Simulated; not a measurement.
# Nudged elastic band run: B₉N₁₁

Input file:

```yaml
crystal:
  lattice:
    - [7.53, 0.0, 0.0]
    - [-3.765, 6.521171, 0.0]
    - [0.0, 0.0, 12.0]
  atoms:
    - { symbol: B, position: [-0.00019106, -0.00121375, 0.07347599] }
    - { symbol: "N", position: [0.22202939, 0.10989602, 0.07378057] }
    - { symbol: B, position: [-0.00020292, 0.33214245, 0.07392084] }
    - { symbol: "N", position: [0.22203994, 0.44323995, 0.07382123] }
    - { symbol: B, position: [-0.00019169, 0.6654291, 0.07354456] }
    - { symbol: "N", position: [0.22202335, 0.77655786, 0.07370486] }
    - { symbol: B, position: [0.33315455, -0.00123419, 0.07376022] }
    - { symbol: "N", position: [0.55537252, 0.10990428, 0.07374852] }
    - { symbol: B, position: [0.33313427, 0.33212151, 0.07360448] }
    - { symbol: "N", position: [0.55537854, 0.44326331, 0.07320715] }
    - { symbol: B, position: [0.33313283, 0.6654709, 0.07349639] }
    - { symbol: "N", position: [0.55538185, 0.77653513, 0.07282808] }
    - { symbol: B, position: [0.66645009, -0.00121687, 0.0734999] }
    - { symbol: "N", position: [0.88868863, 0.10988331, 0.073819] }
    - { symbol: B, position: [0.66651175, 0.33212443, 0.07364257] }
    - { symbol: "N", position: [0.88869967, 0.4432366, 0.07371178] }
    - { symbol: B, position: [0.66647576, 0.66543638, 0.07257852] }
    - { symbol: "N", position: [0.88866055, 0.77655388, 0.07294524] }
    - { symbol: "N", position: [0.63741288, 0.75510556, 0.35575641] }
    - { symbol: "N", position: [0.72109538, 0.67014664, 0.34948638] }
basis:
  ecutwfc: 420.0
kpoints:
  mp_grid: { grid: [2, 2, 1] }
hamiltonian:
  xc: pbe
  dispersion: d3bj
scf:
  occupations: { method: fermi_dirac, width: 0.02 }
  lower_state_search: "off"
neb:
  images: 5
  f_tol: 0.05
  initial_path: idpp
  max_iterations: 39
  final_atoms:
    - { symbol: B, position: [-0.0001909, -0.00123027, 0.07257852] }
    - { symbol: "N", position: [0.22199389, 0.10988723, 0.07294524] }
    - { symbol: B, position: [-0.00021657, 0.33211648, 0.0734999] }
    - { symbol: "N", position: [0.22202197, 0.44321666, 0.073819] }
    - { symbol: B, position: [-0.00015491, 0.66545778, 0.07364257] }
    - { symbol: "N", position: [0.22203301, 0.77656995, 0.07371178] }
    - { symbol: B, position: [0.33314165, -0.00123755, 0.07354456] }
    - { symbol: "N", position: [0.55535669, 0.10989121, 0.07370486] }
    - { symbol: B, position: [0.33314228, 0.3321196, 0.07347599] }
    - { symbol: "N", position: [0.55536273, 0.44322937, 0.07378057] }
    - { symbol: B, position: [0.33313042, 0.6654758, 0.07392084] }
    - { symbol: "N", position: [0.55537328, 0.7765733, 0.07382123] }
    - { symbol: B, position: [0.66646617, -0.00119575, 0.07349639] }
    - { symbol: "N", position: [0.88871519, 0.10986848, 0.07282808] }
    - { symbol: B, position: [0.66648789, 0.33209916, 0.07376022] }
    - { symbol: "N", position: [0.88870586, 0.44323763, 0.07374852] }
    - { symbol: B, position: [0.66646761, 0.66545486, 0.07360448] }
    - { symbol: "N", position: [0.88871188, 0.77659666, 0.07320715] }
    - { symbol: "N", position: [0.97074622, 1.08843891, 0.35575641] }
    - { symbol: "N", position: [1.05442872, 1.00347999, 0.34948638] }
  order_check: true
```

Command:

```bash
$ dft run input.yaml --threads 1 --pin off --max-ram 3072MiB --backend cpu --events-out ev --progress --plain --runs-dir out
```

Output, in part (warnings, iteration lines):

```
NEB end point (image 0): max|allowed force component| = 3.035e-3 eV/Å (the criterion of neb.relax_end_points is 1.000e-2)
NEB end point (image 6): max|allowed force component| = 2.953e-3 eV/Å (the criterion of neb.relax_end_points is 1.000e-2)
NEB iter   1: max|band force component| = 4.228e-1 eV/Å  barrier→ = 0.0254 eV  barrier← = 0.0254 eV  CI = image 3  Δτ_max = 0.2000 Å  (50 SCF iters)
NEB iter   2: max|band force component| = 2.512e-1 eV/Å  barrier→ = 0.0061 eV  barrier← = 0.0061 eV  CI = image 3  Δτ_max = 0.1993 Å  (40 SCF iters)
NEB iter   3: max|band force component| = 1.283e-1 eV/Å  barrier→ = 0.0001 eV  barrier← = 0.0001 eV  CI = image 5  Δτ_max = 0.0353 Å  (38 SCF iters)
NEB iter   4: max|band force component| = 2.443e-2 eV/Å  barrier→ = 0.0000 eV  barrier← = 0.0000 eV  CI = image 5  CI's point: of a kind that is not told: the force calls were inconclusive, a negative curvature could not be distinguished from the path's own, the only one lies far off the path, or fixed occupations may fill a level only in part  Δτ_max = 0.0000 Å  (356 SCF iters)
```

The forces met the threshold. The top lies less than 8 meV above the higher end, about what the thresholds resolve: that end is a shoulder or a very shallow well. By the program's own check the climbing image is of a kind that is not told: the force calls were inconclusive, a negative curvature could not be distinguished from the path's own, the only one lies far off the path, or fixed occupations may fill a level only in part (lowest curvatures found: -0.00 and 0.03 eV/Å²). Limits of this set-up: slab without dipole correction.

Final band:

```
image  path coordinate (Å)  energy (eV)
    0                 0.00        0.000
    1                 0.57       -0.001
    2                 1.14       -0.002
    3                 1.71       -0.002
    4                 2.27       -0.001
    5                 2.84        0.000
    6                 3.38        0.000
```

Run time: 8.8 min on 1 thread of Arm Neoverse V1, on a shared host, peak memory 1 GiB.
